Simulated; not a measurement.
Program: an electronic-structure code. Geometries: PBE0-D4/def2-TZVP. ΔE: electronic, gas phase. CCSD(T)/CBS adds triple-zeta CCSD(T) − MP2 to the extrapolated MP2 energy (def2 sets, frozen cores). This one scheme is used for every species. Functionals use def2-TZVPP. Each species was taken in one conformer, which may not be the lowest.

Reaction (formal exchange of groups at a C–N bond): `NC(N)O` + `BF` → `NC(O)BF` + NH₃

`NC(N)O`:

Cartesian coordinates in Å:
```
N 0.050 0.043 1.288
C 0.192 0.096 -0.134
N -1.082 0.456 -0.678
O 0.516 -1.132 -0.769
H 0.927 -0.166 1.746
H -0.633 -0.666 1.529
H 1.003 0.815 -0.347
H -1.042 0.503 -1.686
H -1.386 1.343 -0.302
H 1.455 -1.291 -0.647
```

`BF`:

```xyz
4

B    -0.014   -0.007    0.047
F     0.353    0.175   -1.204
H    -1.048    0.482    0.403
H     0.708   -0.650    0.754
```

`NC(O)BF`:

```xyz
10

N    -0.554   -1.086    0.139
C    -0.374    0.358   -0.032
O    -0.691    0.727   -1.345
B     1.146    0.581    0.282
F     1.510    0.915    1.513
H     0.178   -1.628   -0.307
H    -0.640   -1.360    1.109
H    -1.036    0.840    0.701
H    -1.547    0.335   -1.551
H     2.008    0.319   -0.510
```

NH₃:

Cartesian coordinates in Å:
```
N 0.227 -0.079 -0.147
H 0.005 -0.743 0.583
H 0.362 0.820 0.299
H -0.594 0.002 -0.735
```

CCSD(T)/CBS gives -7.5 kcal/mol.

(1) Another level gave -6.6 kcal/mol. Which?
A. r2SCAN-D4/def2-TZVPP
B. PBE-D4/def2-TZVPP
C. ωB97X-V/def2-TZVPP
D. HF/def2-TZVPP

Largest T1 diagnostic among the species: 0.013.

## Answers

(1) C. ωB97X-V -6.6, r2SCAN-D4 -8.6, PBE-D4 -9.6, HF/def2-TZVPP -3.9 kcal/mol.

From PBE to PBE0 (25 % exact exchange), in def2-TZVPP and without D4, ΔE moves by +1.4 kcal/mol. In def2-TZVPP, CCSD(T) changes the Hartree–Fock value by −3.2 kcal/mol (the triples alone add −0.3 kcal/mol) and MP2 changes it by −3.0 kcal/mol.

CCSD(T)/CBS has its own doubt, a few kJ/mol and more with outer-core shells, so smaller differences from it don't rank the levels.

Wall times of runs on species here (4 to 10 atoms): PBE0-D4/def2-TZVPP single point (4 runs), 0.3 to 2.1 s each on 2 to 4 threads; r2SCAN-D4/def2-TZVPP single point (4 runs), 0.7 to 3.6 s each on 2 to 4 threads; PBE0-D4/def2-TZVP vibrational analysis (3 runs), 2.1 to 78 s each on 2 threads; CCSD(T)/def2-TZVPP single point (4 runs), 0.8 s to 1.8 min each on 2 to 4 threads. They ran on various AMD EPYC and Arm Neoverse processors (where recorded). Some hosts were shared, and the program was a development build.
